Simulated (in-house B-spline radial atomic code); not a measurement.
Inner levels of flerovium as electrons are removed. A shift is the extra binding of the orbital against the neutral atom ([Rn] 5f14 6d10 7s2 7p2). Computed with a radial B-spline atomic code at the basis-set limit: non-relativistic Hartree-Fock, average of the configuration, point nuclei.

For ions that NIST doesn't list, the configuration is carried over from the isoelectronic series.

This level leaves out relativity, spin-orbit splitting included, which matters for heavy ions.

```tsv
ion	configuration	shift of 2p (eV)	shift of 2s (eV)	shift of 3p (eV)	radius of 2p (bohr)	radius of 2s (bohr)	radius of 3p (bohr)	Σ<r²> (bohr²)	change of density at nucleus (bohr⁻³)
Fl82+	[Ar] 3d10 4s2 4p2	5848.34	5823.46	5484.71	0.046172	0.054847	0.12374	0.56754	1870.92
Fl83+	[Ar] 3d10 4s2 4p1	5985.77	5958.79	5604	0.046164	0.054836	0.12364	0.49996	2048.44
Fl84+	[Ar] 3d10 4s2	6124.02	6094.9	5723.88	0.046155	0.054825	0.12354	0.43316	2227.62
Fl85+	[Ar] 3d10 4s1	6258.08	6225.34	5842.04	0.046148	0.054822	0.12345	0.36437	-2733.83
Fl86+	[Ar] 3d10	6392.86	6356.46	5960.72	0.04614	0.054818	0.12336	0.29629	-7763.62
Fl87+	[Ar] 3d9	6660.58	6619.09	6155.9	0.046108	0.054783	0.12292	0.28126	-7422.7
Fl88+	[Ar] 3d8	?	?	?	?	?	?	?	?
Fl89+	[Ar] 3d7	7201.85	7149.8	6549.78	0.046042	0.054711	0.12207	0.25198	-6729.61
Fl90+	[Ar] 3d6	7475.4	7417.88	6748.47	0.046008	0.054675	0.12164	0.23772	-6377.41
Fl91+	[Ar] 3d5	?	?	?	?	?	?	?	?
Fl92+	[Ar] 3d4	8028.3	7959.47	7149.37	0.04594	0.0546	0.1208	0.20993	-5661.75
Fl93+	[Ar] 3d3	8307.64	8232.97	7351.58	0.045905	0.054562	0.12039	0.1964	-5298.27
Fl94+	[Ar] 3d2	8588.91	8508.26	7554.95	0.045869	0.054524	0.11997	0.18309	-4931.02
Fl95+	[Ar] 3d1	?	?	?	?	?	?	?	?
Fl96+	[Ne] 3s2 3p6	9157.2	9064.21	7965.2	0.045797	0.054445	0.11915	0.15716	-4185.19
Fl97+	[Ne] 3s2 3p5	9414.7	9314.93	8160.5	0.045792	0.054408	0.11878	0.14015	-3792.58
```

(1) Fill in the row of Fl88+.

(2) Fill in the row of Fl91+.

(3) Fill in the row of Fl95+.

Results:

(1) shift of 2p (eV): 6930.24; shift of 2s (eV): 6883.53; shift of 3p (eV): 6352.25; radius of 2p (bohr): 0.046075; radius of 2s (bohr): 0.054747; radius of 3p (bohr): 0.12249; Σ<r²> (bohr²): 0.26649; change of density at nucleus (bohr⁻³): -7078.03.

(2) shift of 2p (eV): 7750.88; shift of 2s (eV): 7687.78; shift of 3p (eV): 6948.34; radius of 2p (bohr): 0.045974; radius of 2s (bohr): 0.054638; radius of 3p (bohr): 0.12122; Σ<r²> (bohr²): 0.22371; change of density at nucleus (bohr⁻³): -6021.45.

(3) shift of 2p (eV): 8872.09; shift of 2s (eV): 8785.34; shift of 3p (eV): 7759.49; radius of 2p (bohr): 0.045833; radius of 2s (bohr): 0.054485; radius of 3p (bohr): 0.11956; Σ<r²> (bohr²): 0.17001; change of density at nucleus (bohr⁻³): -4560.

Timing: 17 timed runs behind this needed 0.03 to 0.14 s of wall time each (median 0.05 s), on one thread (processor not recorded).
